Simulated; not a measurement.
Values are calculated unless marked as measured or tabulated.
All-electron atom: No LIII in [Kr] 4d10 4f4.

Code: a radial shooting solver on a logarithmic mesh with Libxc functionals. Model: scalar-relativistic Kohn-Sham, r2SCAN, spin-polarised, spherical densities, finite nucleus; open shells are filled with parallel spins first (spin-orbit coupling, left out, can overturn this in heavy ions); meta-GGA in the generalised Kohn-Sham scheme; Fermi nuclear charge, rms radius 5.9 fm (estimated from 0.836 A^(1/3) + 0.57 fm).

Energy parts (eV):
part                       energy
total                  -944105.27
kinetic                1177941.21
electron-nucleus      -2314873.38
Hartree                 205507.06
exchange-correlation    -12680.15

Orbitals (lengths in bohr, moments of r in powers of bohr; <r^-3> diverges for s and p1/2; r(max) is where P^2 peaks):
| orbital | occ. | eigenvalue (eV) | <r^2> | <r^-3> | r(max) |
|---|---|---|---|---|---|
| 1s down | 1 | -152618.5 | 0.0001927 | - | 0.006631 |
| 1s up | 1 | -152618.5 | 0.0001927 | - | 0.006631 |
| 2s up | 1 | -31798.77 | 0.002836 | - | 0.04082 |
| 2s down | 1 | -31798.61 | 0.002836 | - | 0.04082 |
| 2p up | 3 | -25822.48 | 0.002705 | 74790 | 0.03611 |
| 2p down | 3 | -25822.22 | 0.002705 | 74790 | 0.03611 |
| 3s up | 1 | -10121.86 | 0.01804 | - | 0.1163 |
| 3s down | 1 | -10111.33 | 0.01801 | - | 0.1162 |
| 3p up | 3 | -8488.528 | 0.02019 | 19220 | 0.1216 |
| 3p down | 3 | -8476.833 | 0.02015 | 19270 | 0.1216 |
| 3d up | 5 | -7305.352 | 0.01694 | 1912 | 0.1001 |
| 3d down | 5 | -7296.253 | 0.01689 | 1918 | 0.09997 |
| 4s up | 1 | -4339.068 | 0.07551 | - | 0.2521 |
| 4s down | 1 | -4324.799 | 0.07571 | - | 0.2523 |
| 4p up | 3 | -3769.669 | 0.08769 | 6092 | 0.2715 |
| 4p down | 3 | -3757.059 | 0.08795 | 6055 | 0.2717 |
| 4d up | 5 | -3302.484 | 0.08974 | 592.4 | 0.2696 |
| 4d down | 5 | -3289.479 | 0.09007 | 588.4 | 0.2699 |
| 4f up | 4 | -2884.928 | 0.07589 | 146.4 | 0.2228 |
| 4f down | 0 | -2868.449 | 0.07627 | 146.0 | 0.2232 |

The highest occupied level is 4f up at -2884.9 eV. Spin moment in Bohr magnetons: 4. For comparison, the ionisation energy in NIST's Atomic Spectra Database is 2860 eV (theoretical). In exact Kohn-Sham theory the highest level is minus the ionisation energy, but local and semilocal functionals leave it too shallow, through self-interaction and a potential that decays too fast; potentials with the right tail come closer. The electron density at the nucleus is 1.633e+07 e/bohr^3 (large components only). Summed over all electrons, <r^2> = 2.229 bohr^2, which gives a Langevin (diamagnetic) susceptibility term of -1.77 x 10^-6 cm^3/mol.

The run behind this took 0.19 s of wall time on one thread (processor not recorded).
